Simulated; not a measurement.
Reactions of C2H7BO2Si, SMILES `OC1COB1[SiH3]`.

Isolated molecules relaxed with PBE0-D4/def2-TZVP; ΔE leaves out vibrations. CCSD(T)/CBS adds triple-zeta CCSD(T) − MP2 to the extrapolated MP2 energy (def2 sets, frozen cores). This one scheme is used for every species, atoms too. DFT in def2-TZVPP. B3LYP here is the variant with VWN-RPA as its local correlation; programs differ in this. Open shells (•) are unrestricted, without spin–orbit coupling. Spin–orbit coupling would lower the free atoms: a little for B, C, O, Si. Each species was taken in one conformer, which may not be the lowest.

```tsv
reaction	r2SCAN-D4 (kJ/mol)	B3LYP-D4 (kJ/mol)	HF/CBS(def2) (kJ/mol)	ωB97X-V (kJ/mol)
`OC1COB1[SiH3]` → `CBOC1O[SiH2]1`	-108	-103	-101	-92
`OC1COB1[SiH3]` + H–F → `OC1COB1F` + SiH₄	-170	-168	-197	-168
`OC1COB1[SiH3]` + `BN(C)[SiH2]F` → `CN([SiH3])[SiH2]F` + `BB1OCC1O`	93	90	71	88
`OC1COB1[SiH3]` → `CB(O)[SiH]1CO1`	-156	-145	-125	-132
`OC1COB1[SiH3]` → B• + 2 C• + 7 H• + 2 O• + Si•	4949	4920	3561	4951
`OC1COB1[SiH3]` + BH₃ → `BB1OCC1O` + SiH₄	-8	-7	-12	-6
`OC1COB1[SiH3]` → `B/C(O)=C(/O)[SiH3]`	64	61	76	88
```

Q: Give the CCSD(T)/CBS values in the same order. (An estimate is asked.)

A: Computed: -97, -160, 89, -143, 4920, -4, 75 kJ/mol.

Largest T1 diagnostic: 0.015, for `CB(O)[SiH]1CO1`.

Wall-clock times of runs on species here (2 to 13 atoms): PBE0-D4/def2-TZVPP single point (11 runs), 0.15 to 5.5 s each; CCSD(T)/def2-TZVPP single point (11 runs), 0.25 s to 19 min each. They ran on 2 to 4 threads of various Arm Neoverse and Intel Xeon processors (where recorded). Some hosts were shared, and the program was a development build.
